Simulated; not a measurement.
Removal energies from the bohrium ion Bh+, [Rn] 5f14 6d(3/2: 4, 5/2: 0) 7s2, by Delta-SCF beside the eigenvalue of the level emptied. Method: Dirac Kohn-Sham, PBE, spin-unpolarised, spherical densities, finite nucleus; Fermi nuclear charge, rms radius of each element as measured or else 0.836 A^(1/3) + 0.57 fm; computed with a radial shooting solver on a logarithmic mesh with Libxc functionals. Sub-shells are occupied by j as written (lower j first in brackets).

| removed from | final configuration | Delta-SCF (eV) | -eigenvalue (eV) |
|---|---|---|---|
| 7s1/2 | [Rn] 5f14 6d(3/2: 4, 5/2: 0) 7s1 | 18.482 | 14.628 |
| 6d3/2 | [Rn] 5f14 6d(3/2: 3, 5/2: 0) 7s2 | 18.532 | 13.570 |
| 5f7/2 | [Rn] 5f(5/2: 6, 7/2: 7) 6d(3/2: 4, 5/2: 0) 7s2 | 50.793 | 42.342 |
| 5f5/2 | [Rn] 5f(5/2: 5, 7/2: 8) 6d(3/2: 4, 5/2: 0) 7s2 | 55.012 | 46.424 |

Time and hardware: 5 timed runs behind this needed 0.18 to 0.19 s of wall time each (median 0.19 s), on one thread (processor not recorded).
